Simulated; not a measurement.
Consider the formal hydrolysis of a C–I bond: `OC(Cl)I` + H₂O → `OC(O)Cl` + HI.

Gas-phase electronic energies from the program, PBE0-D4/def2-TZVP geometries. CBS: MP2 limit from def2 TZ/QZ plus the TZ coupled-cluster correction, frozen cores. This one scheme is used for every species. DFT in def2-TZVPP. HSE06 is defined as in plane-wave codes. Elements past krypton have def2 core potentials. For I outer-core shells are correlated without core-valence functions, which leaves a few kJ/mol of doubt a bond. One conformer a species, not always the lowest.

| level | ΔE (kJ/mol) |
| --- | --- |
| LDA (SPW92) | -13.6 |
| PBE0-D4 | -7.2 |
| BLYP | -4.5 |
| r2SCANh | -9.9 |
| HSE06 | -10.2 |
| BHLYP | -21.4 |
| HF/def2-SVP | -58.5 |
| MP2/CBS(def2) | 15.1 |

What does CCSD(T)/CBS give? (An estimate is asked.)

The calculation gave: +2.7 kJ/mol. The listed levels differ from it by -16.3, -9.9, -7.2, -12.6, -12.9, -24.1, -61.2, 12.4 kJ/mol.

Largest T1 diagnostic among the species: 0.011.

The D4 term adds +7.2 kJ/mol with B3LYP and +3.7 kJ/mol with PBE0; it sums over pairs of atoms, weighted by their polarisabilities, and B3LYP, whose exchange is more repulsive, gets the larger term. Leaving LDA and LC-ωPBE aside and taking each functional with its dispersion term where it has one, the values, not all of them listed here, spread over 21.6 kJ/mol, from CAM-B3LYP-D4 to revPBE-D4. LDA lies −10.4 kJ/mol from PBE without D4.

B3LYP here is the variant with VWN-RPA as its local correlation; programs differ in this.

CCSD(T)/CBS has its own doubt, a few kJ/mol and more with outer-core shells, so smaller differences from it don't rank the levels.

Wall times of runs on species here (2 to 7 atoms): revPBE-D4/def2-TZVPP single point (4 runs), 0.2 to 2.4 s each; PBE0-D4/def2-TZVPP single point (4 runs), 0.2 to 3.7 s each; LC-wPBE/def2-TZVPP single point (2 runs), 1.9 to 3.2 s each; PBE0-D4/def2-TZVP vibrational analysis (4 runs), 0.8 s to 2 min each. They ran on 2 threads of Arm Neoverse V1 or Arm Neoverse V2 (where recorded). Some hosts were shared, and the program was a development build.
